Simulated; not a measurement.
Start from `O[SiH](F)O[SiH2]F` and change one atom or group to get `CO[SiH](O)F`.

PBE0-D4/def2-TZVP geometries, multiplicity 1. Each molecule was computed in one conformer, which needn't be the lowest.

```tsv
property	`O[SiH](F)O[SiH2]F`
HOMO energy (ωB97M-V/def2-TZVPP) / eV	-11.67
LUMO energy (PBE/def2-TZVPP) / eV	-0.49
zero-point energy (PBE0-D4/def2-TZVP) / kJ/mol	136.5
LUMO energy (ωB97M-V/def2-TZVPP) / eV	1.90
size of the dipole moment (B3LYP/def2-TZVPP) / D	2.16
HOMO energy (B3LYP/def2-TZVPP) / eV	-9.17
```

(1) What does the change do to each property? (An estimate is asked.)

Answers

(1) The calculation gave: 
```tsv
property	`CO[SiH](O)F`	shift
HOMO energy (ωB97M-V/def2-TZVPP) / eV	-11.15	0.52
LUMO energy (PBE/def2-TZVPP) / eV	-0.04	0.45
zero-point energy (PBE0-D4/def2-TZVP) / kJ/mol	180.9	44.4
LUMO energy (ωB97M-V/def2-TZVPP) / eV	2.37	0.47
size of the dipole moment (B3LYP/def2-TZVPP) / D	1.76	-0.40
HOMO energy (B3LYP/def2-TZVPP) / eV	-8.49	0.68
```

With PBE0 the HOMO rises by 0.64 eV and the LUMO rises by 0.49 eV, so the gap narrows by about 0.15 eV. PBE moves the HOMO by 0.75 eV and ωB97M-V by 0.52 eV. Dipoles are sizes alone; their direction can turn.

B3LYP here is the variant with VWN-RPA as its local correlation; programs differ in this.

Wall times of runs on species here (10 atoms): PBE0-D4/def2-TZVPP single point (2 runs), 2.2 to 2.9 s each; B97M-V/def2-TZVPP single point (2 runs), 6.5 to 8 s each; PBE0-D4/def2-TZVP relaxation (2 runs), 37 to 72 s each; PBE0-D4/def2-TZVP vibrational analysis (2 runs), 1.8 to 2.1 min each. They ran on 4 threads of AMD EPYC 7B13 (where recorded). Some hosts were shared with other jobs. The program was a development build.
